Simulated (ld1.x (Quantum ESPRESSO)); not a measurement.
**How hard is this F TM potential?**

- Element: F
- Generator: ld1.x (Quantum ESPRESSO) 7.5
- Type: norm-conserving Troullier–Martins (Kleinman–Bylander form)
- Functional: LDA (PZ)
- Relativity: fully relativistic
- Frozen core: [He]
- Valence charge: 7
- Reference configuration: 2s2 2p5
- Partial waves: 2s (bound): rc 0.60 bohr; 2p (bound): rc 1.80 bohr
- Local potential: all-electron potential smoothed inside 1.70 bohr (lloc = -1)
- Core correction: none

Open shells are filled in proportion to 2j + 1 (rel_dist='average').

The pseudo-atom Hamiltonian at the reference potential is diagonalised in spherical Bessel functions j_l(qr) that vanish at 20 bohr, with q² up to the cutoff. All-electron valence levels (Ry): 2s -2.1789, 2p1/2 -0.8332, 2p3/2 -0.8285.

**Question.** How do the lowest levels (Ry) of each channel move with the cutoff, and are there ghosts?

**Answer.**

```csv
cutoff (Ry),s #1,p1/2 #1,p1/2 #2,p3/2 #1,p3/2 #2,d #1,d #2,f #1,Σ f·Δε (mRy)
8,-1.9078,-0.0164,0.0593,-0.0164,0.0593,0.0809,0.1943,0.1213,4610.1
18,-2.0060,-0.3456,0.0464,-0.3444,0.0464,0.0809,0.1943,0.1213,2772.1
35,-2.0430,-0.7946,0.0437,-0.7903,0.0437,0.0809,0.1943,0.1213,463.1
55,-2.1235,-0.8327,0.0436,-0.8280,0.0436,0.0809,0.1943,0.1213,113.2
80,-2.1634,-0.8330,0.0436,-0.8283,0.0436,0.0809,0.1943,0.1213,31.8
120,-2.1717,-0.8332,0.0436,-0.8285,0.0436,0.0809,0.1943,0.1213,14.1
200,-2.1764,-0.8332,0.0436,-0.8285,0.0436,0.0809,0.1943,0.1213,4.6
350,-2.1786,-0.8332,0.0436,-0.8285,0.0436,0.0809,0.1943,0.1213,0.3
400,-2.1787,-0.8332,0.0436,-0.8285,0.0436,0.0809,0.1943,0.1213,0.0
```

Result: no extra level below or beside the all-electron valence levels (s, p1/2, p3/2, d, f tested); 10 mRy is reached at 180 Ry and 1 mRy at 260 Ry.

Its largest configuration-test error is +5614 meV.

The calculation behind this needed 0.74 s of wall time on one thread (processor not recorded).
